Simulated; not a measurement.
A set of 12 reactions (group exchange), with CCSD(T)/CBS values in kJ/mol:

```
                                                                     reaction      ΔE
          `C[CH2][AlH][SiH3]` + `C#C[SiH2]N` → `C#C[SiH2][AlH][SiH3]` + `CCN`    91.2
                      `B[CH2][AlH][GeH3]` + `CF` → `F[CH2][AlH][GeH3]` + `BC`    62.0
                `C[SiH2]B(O)O` + `OC(O)(O)Cl` → `C[SiH2]B(O)Cl` + `OC(O)(O)O`     0.2
                                  `NB[SiH2]O` + SiH₄ → `NB[SiH2][SiH3]` + H₂O    66.9
                `C#[C][SnH]([CH3])[F]` + CH₄ → `C#[C][SnH]([CH3])[CH3]` + H–F    76.7
           `C[CH2][AlH][CH3]` + `BN(C)CN` → `[BH2][Al]([CH3])[CH2]C` + `CNCN`   189.5
                      `[CH3][Ga]([F])[F]` + `C#N` → `N#[C][Ga]([F])[F]` + CH₄   -15.3
           `C[O][AlH][S][SiH3]` + `N[SiH3]` → `N[SiH2][AlH][S][SiH3]` + CH₃OH   135.4
          `OC(O)(O)[SiH2]F` + `C[SiH](F)S` → `F[SiH2][SiH](F)S` + `CC(O)(O)O`    23.2
    `CO[Si](O)([SiH3])Br` + `CC(C)=CF` → `CO[Si](C)(O)Br` + `C/C([SiH3])=C\F`   -52.0
`[OH][GeH2][SiH2][SiH3]` + `FC1=CN1` → `[OH][GeH2][C]1=CN1` + `F[SiH2][SiH3]`  -218.7
   `C[CH2][AlH][CH3]` + `S[SiH](Cl)Cl` → `C[Si](S)(Cl)Cl` + `[CH3][AlH][CH3]`   -75.2
```

Isolated molecules relaxed with PBE0-D4/def2-TZVP; ΔE leaves out vibrations. CCSD(T)/CBS adds triple-zeta CCSD(T) − MP2 to the extrapolated MP2 energy (def2 sets, frozen cores). This one scheme is used for every species. DFT in def2-TZVPP. B3LYP here is the variant with VWN-RPA as its local correlation; programs differ in this. Elements past krypton have def2 core potentials. For Br, Ga, Ge, Sn outer-core shells are correlated without core-valence functions, which leaves a few kJ/mol of doubt a bond. Scalar relativity is left out up to krypton. Each species was taken in one conformer, which may not be the lowest. Close contacts that the SMILES don't draw, and that count in the energies: H···Al 2.00 Å in `N[SiH2][AlH][S][SiH3]`.

**Question.** Give the mean, mean absolute and largest difference (level minus CCSD(T)/CBS, kJ/mol) for: B3LYP-D4, ωB97X-V, ωB97M-V, PBE, r2SCAN, B3LYP, HF/def2-TZVPP, MP2/def2-TZVPP, SCS-MP2/def2-TZVPP, CCSD(T)/def2-TZVPP, SCS-MP2/def2-QZVPP, HF/CBS(def2), MP2/CBS(def2), CCSD/CBS(def2). (Estimate.)

**Answer.** The program gave:
| level | mean | mean absolute | largest |
| --- | --- | --- | --- |
| B3LYP-D4 | 4.7 | 6.2 | 19.0 |
| ωB97X-V | 1.4 | 4.8 | 15.1 |
| ωB97M-V | 2.5 | 5.2 | 13.1 |
| PBE | 0.2 | 14.1 | 44.2 |
| r2SCAN | 1.6 | 7.8 | 24.0 |
| B3LYP | 6.2 | 8.4 | 21.6 |
| HF/def2-TZVPP | 5.5 | 18.7 | 41.0 |
| MP2/def2-TZVPP | 0.4 | 6.9 | 10.7 |
| SCS-MP2/def2-TZVPP | 2.1 | 7.4 | 16.3 |
| CCSD(T)/def2-TZVPP | -0.5 | 2.7 | -10.2 |
| SCS-MP2/def2-QZVPP | 2.5 | 7.3 | 16.0 |
| HF/CBS(def2) | 6.0 | 19.5 | 43.3 |
| MP2/CBS(def2) | 1.0 | 6.0 | -13.3 |
| CCSD/CBS(def2) | 0.6 | 3.2 | 9.7 |

The largest T1 diagnostic in the set is 0.015, for `N#[C][Ga]([F])[F]` (customary mark 0.02).

CCSD(T)/CBS is a level of theory with its own doubt, and the functionals carry their triple-zeta basis error, so these figures describe this set and don't rank the functionals.

Wall times of runs on species here (2 to 15 atoms): PBE0-D4/def2-TZVPP single point (46 runs), 0.15 to 5.5 s each on 2 to 4 threads, plus one NVIDIA H100 GPU for 3 of the runs; B97M-V/def2-TZVPP single point (28 runs), 0.45 to 14 s each on 2 to 4 threads; CCSD(T)/def2-QZVPP single point (10 runs), 0.75 to 87 s each on 2 to 4 threads, plus one NVIDIA H100 GPU for 2 of the runs; wB97M-V/def2-TZVPP single point (46 runs), 0.55 to 20 s each on 2 to 4 threads, plus one NVIDIA H100 GPU for 3 of the runs; PBE0-D4/def2-TZVP relaxation (46 runs), 0.76 s to 3.1 min each on 2 to 4 threads, plus one NVIDIA H100 GPU for 4 of the runs; PBE0-D4/def2-TZVP vibrational analysis (28 runs), 0.8 s to 3.4 min each on 2 to 4 threads, plus one NVIDIA H100 GPU for one of the runs. They ran on various AMD EPYC, Arm Neoverse and Intel Xeon processors (where recorded). Some hosts and some GPUs were shared, so the times are rough. The program was a development build.
